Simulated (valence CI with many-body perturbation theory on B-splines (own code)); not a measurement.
# Energy levels of Bk XXXIV

Method: configuration interaction combined with many-body perturbation theory (CI+MBPT): four valence electrons over a frozen Dirac-Fock core [Kr] 4d10 4f14, radial functions for each j: 9 s, 9 p, 8 d, 6 f, 3 g, 1 h, with the one-electron correlation potential Σ1, the two-electron term Σ2, the three-electron term Σ3, Breit, model QED; selected CI, second order for the rest (own B-spline code, finite nucleus).

No measured spectrum was set against this ion. As an estimate, large intervals hold to a few tenths of a per cent, small ones and those within an open d or f shell to about a per cent. The list stops below the first excitations out of the core.

Levels 1 to 7 of 7, with energies above the lowest level, (5s^2 5p1/2^2) J=0. "Leading %" is the weight of the configuration and term that name the level; weights of strongly mixed levels are sums over their largest components and can fall short. In the jj column 3d3/2^4 stands for four electrons in 3d with j = 3/2. Lifetimes count E1, E2, E3, M1 and M2 decay at the calculated energies, and are blank where another channel may lead or the interval is too uncertain; long ones can be off by a factor of two.

```json
{"No.": "1", "Configuration": "5s2 5p2", "Term": "3P", "J": "0", "E (cm⁻¹)": "0", "Leading %": "69", "Lifetime": "", "Leading jj": "5s^2 5p1/2^2 (100 %)", "Second component": "31 % 5s2 5p2 1S"}
{"No.": "2", "Configuration": "5s2 5p2", "Term": "3P", "J": "1", "E (cm⁻¹)": "784240", "Leading %": "100", "Lifetime": "179 ns", "Leading jj": "5s^2 5p1/2 5p3/2 (100 %)", "Second component": ""}
{"No.": "3", "Configuration": "5s2 5p2", "Term": "1D", "J": "2", "E (cm⁻¹)": "807250", "Leading %": "64", "Lifetime": "1.20 μs", "Leading jj": "5s^2 5p1/2 5p3/2 (100 %)", "Second component": "35 % 5s2 5p2 3P"}
{"No.": "4", "Configuration": "5s 5p3", "Term": "3P°", "J": "2", "E (cm⁻¹)": "1405500", "Leading %": "47", "Lifetime": "41.0 ps", "Leading jj": "5s 5p1/2^2 5p3/2 (98 %)", "Second component": "28 % 5s 5p3 5S°"}
{"No.": "5", "Configuration": "5s 5p3", "Term": "3D°", "J": "1", "E (cm⁻¹)": "1481600", "Leading %": "33", "Lifetime": "1.80 ps", "Leading jj": "5s 5p1/2^2 5p3/2 (96 %)", "Second component": "28 % 5s 5p3 1P°"}
{"No.": "6", "Configuration": "5s2 5p2", "Term": "3P", "J": "2", "E (cm⁻¹)": "1609800", "Leading %": "64", "Lifetime": "67.3 ns", "Leading jj": "5s^2 5p3/2^2 (99 %)", "Second component": "35 % 5s2 5p2 1D"}
{"No.": "7", "Configuration": "5s2 5p2", "Term": "1S", "J": "0", "E (cm⁻¹)": "1660000", "Leading %": "68", "Lifetime": "59.6 ns", "Leading jj": "5s^2 5p3/2^2 (99 %)", "Second component": "31 % 5s2 5p2 3P"}
```

The ionisation energy to 5s2 5p 2P°_1/2 of the next ion comes out as 1199.6 eV (NIST: 1200 ± 60 eV (theoretical)). All 7 levels together are meant to be complete up to 1732300 cm⁻¹.

Timing: the run behind this took 2.1 min (wall time) on one thread of Arm Neoverse N1. The host was shared with other jobs, which can slow a run.
